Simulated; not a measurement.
Reaction (formal exchange of groups at a Ga–O bond): `C[O][GaH][Br]` + `C[SiH3]` → `C[SiH2][GaH][Br]` + CH₃OH

Isolated molecules relaxed with PBE0-D4/def2-TZVP; ΔE leaves out vibrations. CCSD(T)/CBS adds triple-zeta CCSD(T) − MP2 to the extrapolated MP2 energy (def2 sets, frozen cores). This one scheme is used for every species. Functionals use def2-TZVPP. For Br, Ga outer-core shells are correlated without core-valence functions, which leaves a few kJ/mol of doubt a bond. Scalar relativity is left out up to krypton. One conformer a species, not always the lowest.

```tsv
level	ΔE (kJ/mol)	difference from CCSD(T)/CBS
LDA (SPW92)	36.4	-7.2
BLYP-D4	43.6	0.0
r2SCAN0-D4	40.5	-3.1
PBE	31.7	-11.9
r2SCAN	44.3	0.7
LC-ωPBE	42.4	-1.2
CCSD/def2-SVP	61.3	17.7
HF/def2-QZVPP	57.5	13.9
MP2/def2-QZVPP	51.9	8.3
SCS-MP2/def2-QZVPP	54.9	11.3
CCSD(T)/CBS	43.6	0
```

(1) What do rigid-rotor, harmonic-oscillator terms from PBE0-D4/def2-TZVP frequencies (298.15 K, 1 bar) make of the CCSD(T)/CBS value? (Best estimate.)

Largest T1 diagnostic among the species: 0.012.

## Answers

(1) Computed: ΔZPE = +6.0 kJ/mol, ΔH = +51.3 kJ/mol, ΔS = 24 J/(mol·K), ΔG = +44.0 kJ/mol. Modes under 50 cm⁻¹ make the entropy rough.

Leaving LDA and LC-ωPBE aside and taking each functional with its dispersion term where it has one, the values, not all of them listed here, spread over 21.1 kJ/mol, from HSE06-D4 to B2PLYP. LDA lies +4.7 kJ/mol from PBE without D4. From r2SCAN to r2SCAN0 (25 % exact exchange), in def2-TZVPP and without D4, ΔE moves by −3.2 kJ/mol.

CCSD(T)/CBS has its own doubt, a few kJ/mol and more with outer-core shells, so smaller differences from it don't rank the levels.

Wall-clock times of runs on species here (6 to 10 atoms): BLYP-D4/def2-TZVPP single point (4 runs), 0.65 to 2.2 s each on 2 to 4 threads; r2SCAN0-D4/def2-TZVPP single point (4 runs), 1.2 to 5.5 s each on 2 to 4 threads; PBE0-D4/def2-TZVP relaxation (4 runs), 2.9 s to 1.7 min each on 2 to 4 threads; CCSD(T)/def2-QZVPP single point, 87 s on 2 threads. They ran on AMD EPYC 7B13 or Arm Neoverse V2 (where recorded). Some hosts were shared with other jobs. The program was a development build.
